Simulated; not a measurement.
Species: Cm83+. Configuration: [Ne] 3s2 3p1. Calculated with a radial shooting solver on a logarithmic mesh with Libxc functionals: Dirac Kohn-Sham, PBE, spin-unpolarised, spherical densities, finite nucleus; open shells fill j = l - 1/2 first; Fermi nuclear charge, rms radius 5.8153 fm.

Unscreened Slater integrals over Kohn-Sham orbitals (eV). Large and small components are both included. Empty in this configuration: 3p3/2.

integral,value
"F0(3p1/2,3p1/2)",206.02
"F0(3p1/2,3s1/2)",197.13
"G1(3p1/2,3s1/2)",118.22
"F0(3p1/2,2p3/2)",265.79
"G2(3p1/2,2p3/2)",30.259
"F0(3p1/2,2p1/2)",280.59
"G0(3p1/2,2p1/2)",35.804
"F0(3p1/2,3p3/2)",192.08
"G2(3p1/2,3p3/2)",86.890
"F0(3s1/2,3s1/2)",190.26
"F0(3s1/2,2p3/2)",246.64
"G1(3s1/2,2p3/2)",26.111
"F0(3s1/2,2p1/2)",257.78
"G1(3s1/2,2p1/2)",26.664
"F0(3s1/2,3p3/2)",185.39
"G1(3s1/2,3p3/2)",118.06
"F0(2p3/2,2p3/2)",472.29
"F2(2p3/2,2p3/2)",224.22
"F0(2p3/2,2p1/2)",521.12
"G2(2p3/2,2p1/2)",210.27
"F0(2p3/2,3p3/2)",240.05
"F2(2p3/2,3p3/2)",64.983
"G0(2p3/2,3p3/2)",26.542
"G2(2p3/2,3p3/2)",29.069
"F0(2p1/2,2p1/2)",595.88
"F0(2p1/2,3p3/2)",250.92
"G2(2p1/2,3p3/2)",28.110
"F0(3p3/2,3p3/2)",181.43
"F2(3p3/2,3p3/2)",89.121

The calculation behind this took 0.05 s on one thread (processor not recorded).
